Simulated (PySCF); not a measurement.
C₃H₅AlS.
Z-matrix (Å and degrees, PBE0-D3(BJ)/def2-SVP geometry), rows numbered from 1:
```
C 
C   1  1.2211
C   2  1.4508  1  170.34
S   3  1.8451  2  105.57  1    -0.18
Al  4  2.2847  3   90.69  2     0.54
H   1  1.0777  2  172.00  3   177.91
H   3  1.1008  2  110.60  1  -119.98
H   3  1.1008  2  110.72  1   119.62
H   5  1.5896  4  117.50  3  -101.81
H   5  1.5896  4  117.17  3   101.71
```

Method used: PySCF 2.14.0, PBE0-D3(BJ)/def2-SVP geometry optimisation, gas phase.

Masses are those of the commonest isotopes; rigid-rotor values at the optimised geometry. The values belong to one conformer with, in the numbering `[CH:1]#[C:2][CH2:3][S:4][AlH2:5]`, C2–C3–S4–Al5 1°, C3–S4–Al5–H -102° and 102°.

(1) What are A, B and C (MHz)?

(2) What kind of rotor is it?

(3) Is it planar, by Δ = Ic − Ia − Ib?

(4) Give the coordinates in the principal-axis frame, origin at the centre of mass.

(5) List the rotational levels J(Ka,Kc) to J = 2 (cm⁻¹).

(6) Which lines would a microwave search look for?

(7) Estimate the classical rotational partition function at 25 K, 50 K and 298.15 K.

## Answers

(1) Ia = 112.33, Ib = 152.52, Ic = 253.92 u·Å²; 505379 MHz·u·Å²/I gives A = 4499, B = 3313, C = 1990 MHz.

(2) An asymmetric top: κ = (2 × 3313 − 4499 − 1990)/(4499 − 1990) = 0.05.

(3) Not planar: Δ = Ic − Ia − Ib = -10.93 u·Å². For a rigid frame Δ = −2 Σ m c², so Σ m c² = 5.46 u·Å² lies off the ab plane, practically all of it from hydrogen. The atom farthest from that plane is 1.39 Å away.

(4) The sense of each axis is arbitrary; atoms in the order of the calculation.
```
atom  mass (u)   a (Å)   b (Å)   c (Å)
  C1    12.000  -1.982   0.671   0.005
  C2    12.000  -0.853   1.136  -0.001
  C3    12.000   0.563   1.455  -0.007
  S4    31.972   1.437  -0.170   0.004
 Al5    26.982  -0.562  -1.276  -0.003
  H6     1.008  -3.026   0.403   0.015
  H7     1.008   0.830   2.047   0.882
  H8     1.008   0.828   2.033  -0.906
  H9     1.008  -1.072  -1.879   1.376
 H10     1.008  -1.050  -1.884  -1.389
```

(5) Above 0(0,0):
J = 1: 1(0,1) 0.1769, 1(1,1) 0.2165, 1(1,0) 0.2606
J = 2: 2(0,2) 0.5090, 2(1,2) 0.5262, 2(1,1) 0.6586, 2(2,1) 0.7772, 2(2,0) 0.7990
Those of J = 1 are B + C, A + C and A + B.

(6) The dipole components are |μa| = 1.82 D, |μb| = 2.77 D, |μc| = 0.00 D; the mirror of this Cs structure is the ab plane, so μc vanishes by symmetry and there are no c-type lines. The squared components, which scale the intensities, stand as 0.43 : 1.00 (a : b). Some of the stronger lines:

| type | branch | J(Ka,Kc) | MHz | lower level (cm⁻¹) |
| --- | --- | --- | --- | --- |
| a | Q | 4(3,1) ← 4(3,2) | 1350 | 2.364 |
| a | Q | 2(1,1) ← 2(1,2) | 3970 | 0.526 |
| b | R | 1(1,1) ← 0(0,0) | 6489 | 0.000 |
| a | R | 2(1,2) ← 1(1,1) | 9284 | 0.216 |
| b | Q | 5(4,1) ← 5(3,2) | 9465 | 3.407 |
| b | Q | 3(3,1) ← 3(2,2) | 9580 | 1.308 |
| a | R | 2(0,2) ← 1(0,1) | 9954 | 0.177 |
| b | Q | 4(4,0) ← 4(3,1) | 10969 | 2.409 |
| b | Q | 4(1,3) ← 4(0,4) | 11921 | 1.568 |
| b | Q | 5(4,2) ← 5(3,3) | 12855 | 3.276 |
| b | Q | 5(3,3) ← 5(2,4) | 13230 | 2.835 |
| a | R | 3(0,3) ← 2(0,2) | 13941 | 0.509 |
| a | R | 3(2,2) ← 2(2,1) | 15911 | 0.777 |
| b | R | 4(2,2) ← 3(3,1) | 17054 | 1.628 |
| a | R | 4(1,4) ← 3(1,3) | 17693 | 0.979 |
| b | R | 4(1,4) ← 3(0,3) | 17850 | 0.974 |
| b | R | 5(3,2) ← 4(4,1) | 19012 | 2.773 |
| a | R | 5(1,5) ← 4(1,4) | 21714 | 1.569 |
| b | R | 3(3,1) ← 2(2,0) | 24838 | 0.799 |
| a | R | 5(2,4) ← 4(2,3) | 25099 | 1.998 |
| a | R | 5(1,4) ← 4(1,3) | 25734 | 1.966 |
| a | R | 5(4,1) ← 4(4,0) | 28408 | 2.775 |
| b | R | 4(4,1) ← 3(3,0) | 34109 | 1.635 |
| b | R | 4(2,2) ← 3(1,3) | 36490 | 0.979 |
| b | R | 5(4,2) ← 4(3,1) | 38839 | 2.409 |

(7) Point group Cs, symmetry number σ = 1; q = (√π/σ)·√((kT/h)³/(ABC)), k/h = 20836.6 MHz/K: 3870 at 25 K, 10900 at 50 K, 159000 at 298.15 K.

Stationary, but not proved a minimum. Zero-point vibration and centrifugal distortion are left out. Quadrupole hyperfine structure (27Al) is left out.

Run time: the PBE0-D3(BJ)/def2-SVP geometry optimisation behind this (10 atoms in its input) needed 39 s (wall time) on one thread of AMD EPYC 7R43, with a peak memory of 0.44 GiB. The host was shared with other jobs.
